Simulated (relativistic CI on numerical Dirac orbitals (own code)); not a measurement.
Method of calculation: Dirac-Coulomb-Breit CI, orbitals from a KLI potential per configuration, a model potential for QED, unscaled Slater integrals (own radial code, finite nucleus).

The strongest absorption lines from the ground level of an ion, among the configurations computed and to levels below about 5430 eV (vacuum wavelength in Å, gf): 2.8189 (0.37), 3.3391 (1.3), 3.3904 (0.09), 3.5896 (5.3), 3.7405 (3.1), 4.0305 (0.4), 4.3930 (0.27), 4.5612 (0.19).

Q: Which ion is it?
A. Ra58+
B. Cf70+
C. Ra60+
D. Bi55+

A: C. Ra60+ has 28 electrons and the ground level 3s2 3p6 3d10 1S_0; the strongest line goes to 3s2 3p6 3d9 4f 1P°_1. The pattern of lines fixes the number of electrons, and along that sequence the line energies rise steadily with the charge (about as its square where n changes within one kind of shell, about linearly where n is kept but much faster in heavy ions where fine structure, which grows about as Z⁴, sets the gap, and irregularly where shells cross), which fixes Z. Configurations outside the model, such as inner-shell arrays, can give stronger lines. At this charge energies of transitions that change n are usually good to better than 1 %, and those within a shell (Δn = 0) to a few per cent.

LS names give the leading component of a level, which can be under half, so a name can repeat, a term be missing and a line seem to break the LS rules.

Cost: the calculation behind this took 0.68 s of wall time on one thread (processor not recorded).
